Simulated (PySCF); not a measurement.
Run record: geometry optimisation, `C=C[Te]CO[SiH3]`.

Computed with PBE0-D3(BJ)/def2-SVP geometry optimisation, gas phase, def2 core potentials past Kr (PySCF 2.14.0). Start geometry: GFN2-xTB. The input is one job of a driver script: a line of settings, then coordinates in Å.

Input:
```
{"job": {"xc": "PBE0", "basis": "def2-SVP", "d3": "d3bj", "grid": 1, "maxiter": 30, "shake": 0.01, "kind": "geom"}, "charge": 0, "multiplicity": 1}
C      3.242410     0.275510    -0.263200
C      1.946960     0.020590    -0.038450
Te     1.130810    -1.896260     0.329820
C     -0.770650    -1.037910     0.731820
O     -1.200720    -0.322030    -0.390820
Si    -2.472040     0.691020    -0.536770
H      3.559830     1.306290    -0.468300
H      4.000660    -0.453310    -0.272550
H      1.197850     0.803630    -0.032900
H     -1.494910    -1.862930     0.946490
H     -0.758330    -0.405830     1.627260
H     -2.223500     1.144810    -1.884770
H     -3.754210    -0.030220    -0.356340
H     -2.411300     1.751560     0.481480
```

Output:
```
step   0  E = -751.26027194  max force = 0.029637
step   1  E = -751.26683642  max force = 0.007948
step   2  E = -751.26726313  max force = 0.003208
step   3  E = -751.26750947  max force = 0.004260
step   4  E = -751.26779346  max force = 0.004229
step   5  E = -751.26806080  max force = 0.002300
step   6  E = -751.26813571  max force = 0.001772
step   7  E = -751.26816354  max force = 0.001130
step   8  E = -751.26817383  max force = 0.000613
step   9  E = -751.26817774  max force = 0.000208
optimisation converged
```

Energies in Eh; «max force» is the largest Cartesian gradient component in Eh/bohr.

Problem. How much energy does the optimisation release, in kJ/mol?

Solution. E(step 0) − E(last step) = 0.007906 Eh, which is 20.8 kJ/mol.

Problem. Give the first gradient maximum in eV/Å.

Solution. With 1 Eh/bohr = 51.422 eV/Å, 1.524 eV/Å.

In short: final energy -751.26818 Eh after 9 steps; dipole 1.49 D.

Problem. Where do the atoms end?

Solution. 0.321 Å rms from the input after alignment:
```
atom  x, y, z in Å
C1     3.2803    0.2932   -0.1916
C2     1.9972   -0.0479   -0.3128
Te3    1.1735   -1.9054    0.2368
C4    -0.7493   -1.0036    0.6816
O5    -1.2607   -0.3650   -0.4403
Si6   -2.5690    0.6777   -0.3959
H7     3.6353    1.2591   -0.5663
H8     4.0253   -0.3600    0.2725
H9     1.2650    0.6172   -0.7843
H10   -1.3904   -1.8345    1.0270
H11   -0.5870   -0.3078    1.5233
H12   -2.7182    1.2117   -1.7744
H13   -3.8092   -0.0461    0.0217
H14   -2.3088    1.7847    0.5764
```

Problem. How long does this job take on Arm Neoverse V1, one thread (shared host)? And the peak memory of the process?

Solution. About 96 s, with 0.56 GiB resident at the peak, the Python interpreter and its libraries included.
Labels such as C1 count atoms from 1, the log's own numbers from 0.
